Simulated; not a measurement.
**A rate constant, worked out**

An elementary step of GeH$_{4}$S$_{2}$, singlet (GeH₄S₂ ([SH][GeH2][SH]) → GeH₂S ([S][GeH2]) + H₂S (still joined by a long Ge–S bond); Ge–S, S–H broken or loosened, S–H formed or tightened). The start structure is the reactant molecule, and the electronic barrier above it is 1.655 eV by CCSD(T) at an estimated basis limit (MP2 extrapolated from triple and quadruple zeta, plus CCSD(T) − MP2 in triple zeta). Program: an electronic-structure code. Basis: def2-TZVPP and def2-QZVPP. Cores are frozen in the correlated methods. Filled d shells of the heavier atoms are correlated. The def2 sets are not built for correlating such inner shells, so the correlated values are less sure here. Extrapolation: Hartree–Fock as exp(−7.88 √X), correlation as X^−2.97. Harmonic wavenumbers at PBE0-D4/def2-TZVP, in cm⁻¹:

Start: 119, 186, 219, 398, 417, 441, 599, 701, 794, 808, 856, 2161, 2172, 2713, 2713.

Saddle: 550i, 219, 224, 391, 438, 516, 540, 616, 701, 890, 1099, 1516, 2116, 2125, 2716.

(1) Work out the transition-state-theory rate constant at 800 K from these numbers alone (harmonic vibrations; rotation, path degeneracy and anharmonicity left out), and the Wigner tunnelling factor. Use 1 cm⁻¹ = 1.2398 × 10⁻⁴ eV and k_B = 8.617 × 10⁻⁵ eV/K.

T1 diagnostic: at most 0.015.

Answers

(1) Zero-point energies, half the sums: start 15297/2 cm⁻¹ = 0.9483 eV; saddle, real modes only, 14107/2 cm⁻¹ = 0.8745 eV.
Barrier with zero-point energy: 1.655 + 0.8745 − 0.9483 = 1.5812 eV.
k_BT = 0.06894 eV, so the barrier is 22.94 k_BT.
Vibrational partition functions from the zero-point level, ln q = −Σ ln(1 − exp(−hν/k_BT)): start 7.527, saddle 5.724.
k = (k_BT/h) exp(ln q‡ − ln q) exp(−E0/k_BT), with log₁₀(k_BT/h in s⁻¹) = 13.22: log₁₀ k = 13.22 + (-1.803 − 22.94)/2.3026 = 2.47, so k ≈ 3 × 10^(2) s⁻¹.
Wigner factor: 1 + (hν‡/k_BT)²/24 = 1 + (0.99)²/24 = 1.04. A change of 1 kcal/mol (0.043 eV) in the barrier would change k by a factor of 1.9 at this temperature.

Labels in which every atom is bracketed show which atoms are joined, not bond orders.

For scale, one of the runs: CCSD(T)/def2-TZVPP, 188 basis functions, launched by `dft run in.yaml --threads 4 --pin off --events-out ev --progress --plain --max-ram 9574MiB`. Time: 42 s of wall clock on 4 CPU threads of an Arm Neoverse V1; the host was shared. Peak host memory: 1.8 GiB.
